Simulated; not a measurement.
An input meant for Mn(C5H4F)2 (C10H8F2Mn) (charge 0, sextet).

```yaml
crystal:
  periodic: [false, false, false]
  atoms:
    - {symbol: Mn, position_ang: [-0.463554, 0.490756, -0.001659]}
    - {symbol: C, position_ang: [1.092246, -0.321191, 1.785602]}
    - {symbol: F, position_ang: [2.377917, -0.614664, 1.564225]}
    - {symbol: C, position_ang: [0.606009, 0.968679, 2.097515]}
    - {symbol: C, position_ang: [-0.819653, 0.847607, 2.206659]}
    - {symbol: C, position_ang: [-1.170405, -0.514143, 1.945230]}
    - {symbol: C, position_ang: [0.026143, -1.242173, 1.666594]}
    - {symbol: H, position_ang: [1.209806, 1.862354, 2.258321]}
    - {symbol: H, position_ang: [-1.502828, 1.634945, 2.531388]}
    - {symbol: H, position_ang: [-2.175864, -0.936422, 1.997267]}
    - {symbol: H, position_ang: [0.118064, -2.293452, 1.392968]}
    - {symbol: C, position_ang: [0.294640, -1.110616, -1.776419]}
    - {symbol: F, position_ang: [0.546420, -2.403140, -1.543987]}
    - {symbol: C, position_ang: [-0.978539, -0.586159, -2.094335]}
    - {symbol: C, position_ang: [-0.812231, 0.833770, -2.213899]}
    - {symbol: C, position_ang: [0.559728, 1.143413, -1.952953]}
    - {symbol: C, position_ang: [1.249146, -0.073695, -1.664204]}
    - {symbol: H, position_ang: [-1.891127, -1.162416, -2.249705]}
    - {symbol: H, position_ang: [-1.577058, 1.539231, -2.544651]}
    - {symbol: H, position_ang: [1.014214, 2.134187, -2.014493]}
    - {symbol: H, position_ang: [2.296927, -0.196871, -1.389476]}
basis:
  gaussian: {orbitals: pcseg-2}
magnetization: {spin_polarized: true, initial_magnetization: 5}
hamiltonian: {xc: {name: wB97M-V}}
scf: {max_iter: 3}
```

```sh
$ dft run in.yaml --threads 8 --pin off --events-out ev --progress --plain --max-ram 19148MiB
```

**Question.** Predict how the program answers.

**Answer.** The input was rejected before any iteration. The input holds a key that doesn't belong there.
```
Error: invalid value for `basis.gaussian`: such a run doesn't read scf.max_iter; remove what it names
```

The run behind this (21 atoms in its input) lasted 0.05 s of wall time on 8 threads of Arm Neoverse N1. The host was shared, so the time is rough. The program was a development build.
